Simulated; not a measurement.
The bohrium ion Bh+, configuration [Rn] 5f14 6d4 7s2 (the NIST ground configuration). Method: Dirac Kohn-Sham, LDA (Slater exchange, Perdew-Wang correlation), spin-unpolarised, spherical densities, point nucleus; open shells fill j = l - 1/2 first; computed with a radial shooting solver on a logarithmic mesh with Libxc functionals.

Normalised radial functions P(r) = r R(r) (large component), r in bohr:

```
   r/bohr * 6s1/2, o 5f7/2, + 6d3/2 (the largest magnitude, 1.2, reaches the edge; | marks zero, & curves that meet)
 0.001197                             &  *
 0.001393                             &  *
 0.001635                             &  *
 0.001903                             &   *
 0.002233                             &   *
   0.0026                             &   *
 0.003051                             &   *
 0.003552                             &   *
 0.004168                             &   *
 0.004852                             &   *
 0.005694                             &  *
 0.006629                             &  *
 0.007779                             & *
 0.009056                             &*
  0.01063                             &
  0.01237                            *&
   0.0144                           * &
   0.0169                          *  o+
  0.01968                         *   o+
  0.02309                        *    o+
  0.02688                       *     o +
  0.03155                        *    o +
  0.03673                         *   |o+
   0.0431                           * |o +
  0.05017                             |*o +
  0.05888                             |  o&
  0.06854                             |   & *
  0.08044                             |   +o  *
  0.09364                             |  +   &
   0.1099                             |+  *     o
   0.1279                            +*           o
   0.1501                       *  +  |             o
   0.1748                   *    +    |              o
   0.2051                  *    +     |             o
   0.2388                      * +    |           o
   0.2802                          +  |*     o
   0.3262                             |&       *
   0.3797                      o      |   +          *
   0.4456              o              |      +      *
   0.5188       o                     |       &
   0.6088   o                     *   |      +
   0.7087  o           *              |  +
   0.8317    o*                    +  |
   0.9682  *    o            +        |
    1.136    *       o   +            |
    1.323          * +   o            |
    1.552           +    *   o        |
    1.807            +        * o     |
    2.121              +          *o  |
    2.469                +          & |
    2.897                   +        &|
    3.373                      +      &
    3.958                         +   &
    4.608                          +  &
    5.407                            +&
    6.295                            +&
    7.387                             &
      8.6                             &
```

6s1/2: eigenvalue -106.34 eV, 5 radial nodes at r = 0.0113, 0.0487, 0.127, 0.276, 0.578 bohr, <r> = 1.05 bohr, 90 % of the charge inside 1.49 bohr. 5f7/2: eigenvalue -42.354 eV, 1 radial node at r = 0.330 bohr, <r> = 0.845 bohr, 90 % of the charge inside 1.30 bohr. 6d3/2: eigenvalue -13.818 eV, 3 radial nodes at r = 0.123, 0.318, 0.766 bohr, <r> = 1.99 bohr, 90 % of the charge inside 3.04 bohr.

The run behind this needed 0.21 s of wall time on one thread of Arm Neoverse V2. The host was shared with other jobs.
